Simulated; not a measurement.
The numbers below are computed, except where a source is named.
All-electron atom: Ra+ in [Rn] 7s1 (the NIST ground configuration).

Code: a radial shooting solver on a logarithmic mesh with Libxc functionals. Model: scalar-relativistic Kohn-Sham, LDA (Slater exchange, Perdew-Wang correlation), spin-polarised, spherical densities, finite nucleus; open shells are filled with parallel spins first (spin-orbit coupling, left out, can overturn this in heavy ions); Fermi nuclear charge, rms radius 5.7211 fm.

Energy parts (eV):
| part | energy |
|---|---|
| total | -678924.41 |
| kinetic | 783803.26 |
| electron-nucleus | -1706516.48 |
| Hartree | 255308.05 |
| exchange-correlation | -11519.24 |

Orbitals (lengths in bohr, moments of r in powers of bohr; <r^-3> diverges for s and p1/2):
orbital  occ.  eigenvalue (eV)      <r^2>  <r^-3>
1s up       1        -104047.5  0.0002967       -
1s down     1        -104047.4  0.0002967       -
2s up       1        -19130.14   0.004458       -
2s down     1        -19130.13   0.004458       -
2p up       3        -16135.91   0.003898   39380
2p down     3        -16135.90   0.003898   39380
3s up       1        -4749.586    0.02857       -
3s down     1        -4749.582    0.02857       -
3p up       3        -3907.999    0.03015    9384
3p down     3        -3907.995    0.03015    9384
3d up       5        -3123.809    0.02503    1084
3d down     5        -3123.806    0.02503    1084
4s up       1        -1168.656     0.1336       -
4s down     1        -1168.650     0.1336       -
4p up       3        -893.0768     0.1546    2407
4p down     3        -893.0702     0.1546    2407
4d up       5        -597.8972     0.1702   250.6
4d down     5        -597.8901     0.1702   250.6
4f up       7        -278.6237     0.1772   54.35
4f down     7        -278.6164     0.1772   54.36
5s up       1        -248.0468     0.5980       -
5s down     1        -248.0326     0.5980       -
5p up       3        -165.4071     0.7652   530.5
5p down     3        -165.3890     0.7652   530.6
5d up       5         -75.0470      1.131   42.53
5d down     5         -75.0200      1.130   42.54
6s up       1         -40.8877      3.123       -
6s down     1         -40.8325      3.114       -
6p up       3         -22.4180      4.918   76.01
6p down     3         -22.2921      4.856   76.86
7s up       1          -8.1834      19.98       -
7s down     0          -7.5831      20.33       -

The highest occupied level is 7s up at -8.183 eV. The electron density at the nucleus is 4.827e+06 e/bohr^3 (large components only). For comparison, the ionisation energy in NIST's Atomic Spectra Database is 10.147 eV (measured). In exact Kohn-Sham theory the highest level is minus the ionisation energy, but local and semilocal functionals leave it too shallow, through self-interaction and a potential that decays too fast; potentials with the right tail come closer. Spin moment in Bohr magnetons: 1. Summed over all electrons, <r^2> = 78.53 bohr^2, which gives a Langevin (diamagnetic) susceptibility term of -62.2 x 10^-6 cm^3/mol. The spin density at the nucleus is 109.3 e/bohr^3 (1s 0.3, 2s 0.1, 3s 0.0, 4s 0.0, 5s -0.1, 6s -1.3, 7s 110.3). The density falls to 0.001 e/bohr^3 at r = 4.77 bohr.

Run time: the run behind this took 0.43 s (wall time) on one thread (processor not recorded).
